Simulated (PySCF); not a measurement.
Someone meant to run CASSCF(2,4)/6-31G in PySCF on CH₆MgOSi, singlet, at a GFN2-xTB geometry (such geometries of metal compounds can be far from the true shape).

PySCF was given this input:
```python
from pyscf import gto, scf, mcscf
import numpy

mol = gto.M(
    atom='''
Mg   -0.00728371   -0.00369632   -0.01023785
O    -0.95042790   -0.48232154   -1.33590453
C    -1.72003768   -0.87288181   -2.41765435
H    -2.48842959   -0.11971992   -2.63780652
H    -1.09488729   -0.99909048   -3.31174848
H    -2.22224480   -1.82738623   -2.21063918
Si    1.34554977    0.68283732    1.89128080
H     1.10059386   -0.14271765    3.08610304
H     1.08824922    2.07599752    2.29382979
H     2.79007560    0.59341336    1.61834664
''',
    basis='6-31g',
    verbose=3,
)

mf = scf.RHF(mol)
mf.kernel()
mc = mcscf.CASSCF(mf, 4, 2)
mc.fix_spin_(ss=0.0)
mc.max_cycle_macro = 1
mc.kernel()
occ = numpy.linalg.eigvalsh(mc.fcisolver.make_rdm1(mc.ci, mc.ncas, mc.nelecas))[::-1]
ss = mc.fcisolver.spin_square(mc.ci, mc.ncas, mc.nelecas)[0]
print('natural occupations', occ.round(4), ' <S^2>', round(ss, 4))
```

Output, abridged:

```
converged SCF energy = -604.66753895875
CASSCF energy = -604.672368040587
CASCI E = -604.672368040587  E(CI) = -1.09564879970389  S^2 = 0.0000000
natural occupations [1.9844e+00 1.3600e-02 1.0000e-03 1.0000e-03]  <S^2> 0.0
```

Problem. Why isn't this the intended calculation, and what should change?

Solution. max_cycle_macro is too small. The orbital optimisation stops after one macro iteration, unconverged, at -604.67237 Eh. The lines shown give no warning of this ("converged SCF energy" refers to the RHF step), so check `mc.converged`. Mend: leave the default.
```diff
 mc.fix_spin_(ss=0.0)
-mc.max_cycle_macro = 1
 mc.kernel()
```
The mended run converges to -604.67841 Eh.
